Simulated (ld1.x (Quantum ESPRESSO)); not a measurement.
**An odd input for ld1.x (Quantum ESPRESSO) 7.5 (Po)**

Command:

```bash
ld1.x < Po.in > Po.out
```

Input:

```
&input
   title='Po', zed=84., rel=1, dft='PBESOL', iswitch=3,
   config='[Xe] 4f14 5d10 6s2 6p4',
   nld=3, rlderiv=2.65, eminld=-4.0, emaxld=5.0, deld=0.02
 /
 &inputp
   pseudotype=2, tm=.true., lloc=0,
   nlcc=.true., rcore=0.02,
   file_pseudopw='Po.UPF', file_wfcaegen='ae.wfc', file_wfcncgen='nc.wfc', file_beta='beta', file_chi='chi'
 /
3
6P  2  1   4.00   0.00  2.45  2.45  0.0
5D  3  2  10.00   0.00  1.80  1.80  0.0
6S  1  0   2.00   0.00  1.75  1.75  0.0
 &test
   configts(1)='5d10 6s2 6p4'
 /
```

This is an input that runs to its end, with one change: rcore set to 0.02 bohr.

Question: How does the run end?

Answer: The program runs through. The occupied levels of the test differ from the all-electron ones by at most 0.00001 Ry (unchanged input: 0.00001 Ry).

```
     mesh =1283 r(mesh) =  98.90732 xmin = -7.00 dx = 0.01250

     n l     nl             e AE (Ry)        e PS (Ry)    De AE-PS (Ry)
     3 2     5D   1(10.00)       -2.44046       -2.44047        0.00000
     1 0     6S   1( 2.00)       -1.24741       -1.24742        0.00001
     2 1     6P   1( 4.00)       -0.41520       -0.41520        0.00000

     eps = 4.7E-15  iter = 17

     Etot =  -44373.799510 Ry,  -22186.899755 Ha, -603736.298829 eV
     Etotps =  -844.051140 Ry,    -422.025570 Ha,  -11483.900788 eV

     Ekin =      87.761494 Ry,      43.880747 Ha,    1194.055950 eV
     Encl =    -263.988059 Ry,    -131.994029 Ha,   -3591.740515 eV
     Ehrt =     141.350270 Ry,      70.675135 Ha,    1923.168399 eV
     Ecxc =    -702.693382 Ry,    -351.346691 Ha,   -9560.630516 eV
     (Ecc =    -677.480175 Ry,    -338.740087 Ha,   -9217.587353 eV)
     Epseu=    -106.481463 Ry,     -53.240731 Ha,   -1448.754107 eV

     ---------------------- End of pseudopotential test ----------------------
```

Run times: of two timed runs behind this, the shorter took 0.63 s of wall time and the longer 3.2 s, on one thread (processor not recorded).
